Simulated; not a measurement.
Values are calculated unless marked as measured or tabulated.
The samarium ion Sm4+, 58 electrons, occupied as [Xe] 4f4. Level of theory: scalar-relativistic Kohn-Sham, PBEsol, spin-polarised, spherical densities, finite nucleus; open shells are filled with parallel spins first (spin-orbit coupling, left out, can overturn this in heavy ions); Fermi nuclear charge, rms radius 5.0819 fm (a radial shooting solver on a logarithmic mesh with Libxc functionals).

Normalised radial functions P(r) = r R(r), r in bohr:

```
   r/bohr * 4d up, o 5p down (the largest magnitude, 1.33, reaches the edge; | marks zero, & curves that meet)
 0.003893                             &
 0.005192                             &
  0.00687                             &
 0.009163                             *o
  0.01212                             *o
  0.01617                             * o
  0.02157                             |* o
  0.02853                             |*  o
  0.03806                             | * o
  0.05036                             |   *o
  0.06716                             |   o  *
  0.08958                             |o         *
   0.1185                          o  |              *
   0.1581                       o     |               *
   0.2108                       o     |          *
    0.279                            o*
   0.3721              *              |      o
   0.4923   *                         |         o
   0.6566  *                          |   o
   0.8758          *          o       |
    1.159           o       *         |
    1.546          o               *  |
    2.061                 o          *|
    2.727                        o    *
    3.638                            o*
    4.813                             &
     6.42                             &
```

4d up: eigenvalue -182.17 eV, 1 radial node at r = 0.279 bohr, <r> = 0.663 bohr, 90 % of the charge inside 0.994 bohr. 5p down: eigenvalue -64.185 eV, 3 radial nodes at r = 0.0984, 0.290, 0.728 bohr, <r> = 1.53 bohr, 90 % of the charge inside 2.20 bohr.

The run behind this took 0.25 s on one thread (processor not recorded).
